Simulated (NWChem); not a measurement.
|  | SMILES | formula | geometry optimised at |
|---|---|---|---|
| A | F[SiH2][Si@H](F)Cl | Si2H3ClF2 | PBE0/def2-SVP |
| B | C#C/C=C/[SiH3] | C4H6Si | B3LYP/6-31G* (spherical d) |
| C | N[SiH2][SiH](F)F | Si2NH5F2 | PBE0/def2-SVP |
| D | COB(I)I | CH3BI2O | PBE0/def2-SVP |

### Question
Rank by dipole moment, lowest first, as NWChem gives it at B3LYP/def2-SVP; def2 core potentials past Kr. Flexible species stand in one conformer each, which need not be the lowest.

### Answer
B (0.41 D), C (1.30 D), A (2.36 D), D (2.67 D)
